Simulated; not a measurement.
Task: Isoelectronic series with 60 electrons, each ion in its NIST ground configuration. Calculated with a radial shooting solver on a logarithmic mesh with Libxc functionals: Dirac Kohn-Sham, PBE, spin-unpolarised, spherical densities, point nucleus; open shells fill j = l - 1/2 first. Total energies (hartree) and orbital eigenvalues (hartree) (* marks an orbital that is empty in some or all of the ions):

| ion | configuration | E (hartree) | 4f7/2* | 4f5/2 | 5p3/2* | 5p1/2* |
|---|---|---|---|---|---|---|
| Nd | [Xe] 4f4 6s2 | -9629.9089 | -0.05289 | -0.06759 | -0.77646 | -0.88722 |
| Yb10+ | [Kr] 4d10 4f12 5s2 | -14045.3194 | -6.33603 | -6.39433 | -6.37343 | -6.73345 |
| Re15+ | [Kr] 4d10 4f12 5s2 | -16640.2602 | -12.82705 | -12.93403 | -11.25425 | -11.90686 |
| Hg20+ | [Kr] 4d10 4f13 5s1 | -19507.1220 | -20.63423 | -20.80667 | -17.11981 | -18.18219 |
| At25+ | [Kr] 4d10 4f14 | -22663.9988 | -29.91940 | -30.18055 | -24.02653 | -25.66145 |
| Th30+ | [Kr] 4d10 4f14 | -26127.3875 | -41.26756 | -41.65232 | -32.18539 | -34.62968 |
| Am35+ | [Kr] 4d10 4f14 | -29923.1806 | -54.21317 | -54.75830 | -41.44519 | -44.98277 |
| Fm40+ | [Kr] 4d10 4f14 | -34084.2009 | -68.73594 | -69.48457 | -51.81140 | -56.80947 |

Estimate the row of Tb5+ ([Kr] 4d10 4f7 5s2 5p5).

Result: E (hartree) -11713.0620; 4f7/2* -2.57417; 4f5/2 -2.60822; 5p3/2* -2.98520; 5p1/2* -3.19130.

Timing: 9 timed runs behind this took 0.14 to 0.23 s of wall time each (median 0.19 s), on one thread (processor not recorded).
